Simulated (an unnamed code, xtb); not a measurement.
**Redistribution: C4H3F3 + C2H2F2 → C4H4F2 + C2HF3**

Species: C4H3F3 `FC1=CCC1(F)F`, singlet; C2H2F2 (vinylidene fluoride) `C=C(F)F`, singlet; C4H4F2 `FC1(F)C=CC1`, singlet; C2HF3 (trifluoroethylene) `FC=C(F)F`, singlet. The partners trade F for H; both sit on C, so the bond types are kept.

Shapes, held fixed at every level: PBE0-D4/def2-TZVP. Programs: unnamed code, xtb 6.7.1. The zero-point and thermal change to 298 K, harmonic and unscaled (PBE0-D4/def2-TZVP), is +0.1 kJ/mol.

```tsv
level	kind	ΔH(298 K) (kJ/mol)	less CCSD(T)/CBS estimate
GFN0-xTB	semi-empirical	+31.2	-7.4
BHLYP-D4/def2-TZVPP	global hybrid	+39.5	+0.9
wB97X-V/def2-TZVPP	range-separated hybrid	+40.1	+1.5
B2PLYP/def2-TZVPP	double hybrid	+40.7	+2.1
MP2/def2-SVP	perturbation theory	+42.6	+4.0
MP2/def2-TZVPP	perturbation theory	+43.8	+5.2
CCSD(T)/def2-SVP	coupled cluster or CI	+38.8	+0.2
CCSD/def2-TZVPP	coupled cluster or CI	+39.8	+1.2
CCSD(T)/CBS estimate	coupled cluster or CI	+38.6	0.0
```

The highest level, CCSD(T)/CBS estimate, gives ΔH(298 K) = +38.6 kJ/mol; the levels span +31.2 to +43.8. The column of differences is taken from that level and isn't an error. No measured value is set beside it here. The CBS estimate extrapolates MP2 from def2-TZVPP and def2-QZVPP and adds CCSD(T) − MP2 in the triple-zeta set, cores frozen.

Hardware: 1 to 4 threads of various Arm Neoverse and Intel Xeon processors (where recorded). The unnamed code was a development build.
